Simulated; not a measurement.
BeMe(CN) (C2H3BeN). The state is a singlet with charge 0. Geometry relaxed at r2SCAN-D4/def2-TZVP.

```xyz
7

Be    0.1953    0.4061    0.1793
C    -0.4708   -0.9917   -0.4275
H    -0.0625   -1.8888    0.0505
H    -0.2913   -1.0988   -1.5030
H    -1.5565   -1.0257   -0.2851
C     0.8601    1.8134    0.7819
N     1.3257    2.7854    1.2041
```

Problem. Estimate the harmonic wavenumbers at RKS r2SCAN-D4/def2-TZVP (unscaled). Is this a minimum?

Solution. 140, 141, 328, 328, 496, 669, 669, 1122, 1247, 1433, 1433, 2288, 3014, 3086, 3087 cm⁻¹. Yes, no mode is imaginary beyond noise. Zero-point energy 116.5 kJ/mol. It took 34 s on 4 threads of Arm Neoverse V1 on a shared host.
